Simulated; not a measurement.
One start relaxed at several levels (unnamed code in def2-TZVP; correlated levels with the program's default frozen cores; the program runs unrestricted): CH3N, multiplicity 3.

```xyz
5

C     -0.0653    -0.0215     0.0063
N      1.3750    -0.1174     0.0304
H     -0.4967    -0.7502    -0.6958
H     -0.4809    -0.1321     1.0026
H     -0.3321     1.0212    -0.3434
```
Charge 0, spin multiplicity 3.

CCSD(T) started from a stationary point reached with PBE0/def2-TZVP. Bonds are judged by distance (1.2 times the sum of covalent radii, 1.32 for bridging hydrogen, 1.5 where pieces are held stiffly; atoms across a flat four-ring of two O, N, S or halogen bridges, and doubly bridged s-block atoms, are not joined).

The multiplicity alone is fixed; the levels may sit in different spatial states.

| level | first stationary point | lowering from it (kcal/mol) | final structure | point group | C–N bonds (Å) | C–H bonds (Å) | lowest mode (cm⁻¹) | rough cost (core-s, shared machine) |
|---|---|---|---|---|---|---|---|---|
| PBE | minimum | 0.0 | same bonds | C3v | 1.404 | 1.111 | 915 | 10 |
| r2SCAN | minimum | 0.0 | same bonds | C3v | 1.405 | 1.101 | 952 | 20 |
| B3LYP (VWN5) | minimum | 0.0 | same bonds | C3v | 1.408 | 1.101 | 961 | 8 |
| PBE0 | minimum | 0.0 | same bonds | C3v | 1.403 | 1.101 | 958 | 10 |
| CCSD(T) | minimum | 0.0 | same bonds | C3v | (withheld) | (withheld) | (withheld) | 200 (from a pre-relaxed start) |

Problem. Estimate the withheld CCSD(T) entries.

Solution. 
- CCSD(T), C–N bonds (Å): 1.425
- CCSD(T), C–H bonds (Å): 1.100
- CCSD(T), lowest mode (cm⁻¹): 975

PBE, r2SCAN, B3LYP (VWN5), PBE0: No other multiplicity that converged ends lower from this start (the PBE0 singlet run kept the CH3–N skeleton and did not rearrange).
PBE, r2SCAN, B3LYP (VWN5), PBE0: At the end point <S²> = 2.01.
CCSD(T): At this level the state lies 53.0 kcal/mol above the end found at multiplicity 1. That run (restricted) moved a hydrogen from C to N and ended as methanimine, H2C=NH, so this is the energy of triplet methylnitrene above a different isomer, not the nitrene's singlet–triplet gap.
CCSD(T): At the end point <S²> of the reference = 2.02.
